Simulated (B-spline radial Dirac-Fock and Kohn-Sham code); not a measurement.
## Two-hole binding energies of Rn²⁸⁺

System: Rn²⁸⁺, [Kr] 4d10 4f12.

The run's input, task.json:

```json
{"items": [{
  "Z": 86,
  "q": 28,
  "cfg": [[1, 0, 2], [2, 0, 2], [2, 1, 6], [3, 0, 2], [3, 1, 6], [3, 2, 10], [4, 0, 2], [4, 1, 6], [4, 2, 10], [4, 3, 12]],
  "A": 222,
  "rrms": 5.6915,
  "do": ["binding", "quiet", "double"]
}]}
```

Command: `python xray_run.py task.json out`

The computed values come from an atomic code on a B-spline grid: relaxed Dirac-Fock hole states (ΔSCF) with Breit and QED corrections and a finite nucleus. U is the two-hole binding energy less the two single-hole energies, the effective repulsion of the holes after relaxation. Each two-hole energy is an average over J within one jj subconfiguration.

```
          holes  E(a) (eV)  E(b) (eV)  E(ab) (eV)  U (eV)
           1s⁻²    99259.6    99259.6    200340.2  1820.9
   1s⁻¹ 2p3/2⁻¹    99259.6    15465.1    115165.9   441.2
   1s⁻¹ 3p1/2⁻¹    99259.6     4992.0    104445.7   194.0
   1s⁻¹ 3p3/2⁻¹    99259.6     4368.2    103789.9   162.0
   1s⁻¹ 3d3/2⁻¹    99259.6     3850.4    103268.2   158.2
   2s⁻¹ 2p1/2⁻¹    18908.2    18186.1     37397.8   303.5
        2p1/2⁻²    18186.1    18186.1     36776.0   403.7
   2s⁻¹ 2p3/2⁻¹    18908.2    15465.1     34649.4   276.1
   2s⁻¹ 3d5/2⁻¹    18908.2     3721.7     22776.9   147.0
   2p3/2⁻¹ 3s⁻¹    15465.1     5315.6     20922.0   141.4
2p3/2⁻¹ 3p1/2⁻¹    15465.1     4992.0           ?       ?
3p1/2⁻¹ 3p3/2⁻¹     4992.0     4368.2      9466.6   106.3
        3d3/2⁻²     3850.4     3850.4      7821.4   120.5
        4d3/2⁻²     1348.7     1348.7      2752.9    55.4
```

Question: Give the missing two-hole energy and U.

Answer: E(ab) = 20610.0 eV and U = 152.9 eV.
